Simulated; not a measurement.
No, 102 electrons, occupied as [Rn] 5f12 7s2 7p2 (not the ground configuration).

All-electron calculation, scalar-relativistic Kohn-Sham, SCAN, spin-unpolarised, spherical densities, finite nucleus; meta-GGA in the generalised Kohn-Sham scheme; Fermi nuclear charge, rms radius 5.9 fm (estimated from 0.836 A^(1/3) + 0.57 fm). Program: a radial shooting solver on a logarithmic mesh with Libxc functionals.

Energy parts (eV):
part                       energy
total                  -994471.18
kinetic                1229074.87
electron-nucleus      -2571082.50
Hartree                 363098.67
exchange-correlation    -15562.22

Orbitals (lengths in bohr, moments of r in powers of bohr; <r^-3> diverges for s and p1/2):
orbital,occ.,eigenvalue (eV),<r^-3>
1s,2,-150107.4,-
2s,2,-29301.48,-
2p,6,-23323.45,74770
3s,2,-7662.621,-
3p,6,-6036.356,18920
3d,10,-4842.581,1883
4s,2,-2084.733,-
4p,6,-1554.707,5252
4d,10,-1097.548,486.9
4f,14,-642.6337,112.6
5s,2,-496.3261,-
5p,6,-325.7807,1372
5d,10,-166.9908,108.8
6s,2,-78.2812,-
6p,6,-38.5461,211.5
5f,12,-22.2503,14.48
7s,2,-8.7123,-
7p,2,-2.8427,17.64

The highest occupied level is 7p at -2.843 eV. Summed over all electrons, <r^2> = 113.8 bohr^2, which gives a Langevin (diamagnetic) susceptibility term of -90.1 x 10^-6 cm^3/mol. The electron density at the nucleus is 1.636e+07 e/bohr^3 (large components only).

Run time: the run behind this took 0.22 s of wall time on one thread (processor not recorded).
